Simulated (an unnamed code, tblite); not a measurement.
Removing and adding an electron: InCl2(CN) (InCNCl₂). Charge 0, multiplicity 1. Geometry: PBE0-D4/def2-SVP. The unnamed code, gas phase; energy differences of separate SCF runs; the oxidised species was run as a doublet alone; the reduced species was run as a doublet alone.

Cartesian coordinates in Å:
```
In -0.198 -0.495 0.270
Cl 0.618 -1.116 2.347
Cl -1.788 -1.845 -0.735
C 0.491 1.248 -0.678
N 0.877 2.208 -1.204
```

In the def2 sets In takes a core potential; there is no spin–orbit coupling. The xTB rows come from tblite. HOMO above LUMO, or a gap near zero within one spin, warns that the state may not be the lowest or that an electron is smeared out.

| level | −HOMO (eV) | vertical IE (eV) | −LUMO (eV) | vertical EA (eV) | HOMO–LUMO gap (eV) | IE − EA (eV) | remarks |
| --- | --- | --- | --- | --- | --- | --- | --- |
| GFN1-xTB | 12.61 | 14.93 | 7.51 | 5.22 | 5.10 | 9.72 | – |
| GFN2-xTB | 12.28 | 14.98 | 8.97 | 6.32 | 3.31 | 8.66 | – |
| PBE-D4/def2-TZVP | 8.21 | 10.98 | 3.70 | – | 4.51 | – | gap within one spin near zero (+1 doublet) |
| r2SCAN-D4/def2-TZVP | 8.59 | 11.27 | 3.51 | – | 5.08 | – | gap within one spin near zero (+1 doublet) |
| r2SCAN-D4/def2-TZVPD | 8.61 | – | 3.54 | 1.25 | 5.06 | – | HOMO above zero (-1 doublet) |
| PBE0-D4/def2-TZVP | 9.65 | 11.66 | 2.82 | – | 6.83 | – | – |
| PBE0-D4/def2-TZVPD | 9.67 | – | 2.87 | 1.18 | 6.80 | – | HOMO above zero (-1 doublet) |

Run but left out: PBE-D4/def2-TZVPD (charge -1 doublet: an occupied level 0.14 eV above an empty one).   A HOMO above zero means that the electron is unbound at that level or that self-interaction error raises the level; the energy of removing that electron tells which. Raw xTB energy differences between charge states are shifted by several eV; the methods need an empirical correction for them.

Run times (inputs of 5 atoms), wall time, on Arm Neoverse V2: r2SCAN-D4/def2-TZVP single point in the unnamed code (2 runs), 3.8 to 21 s each on 4 threads. The times give a sense of scale. The hosts were shared, so the times are rough. The unnamed code was a development build.
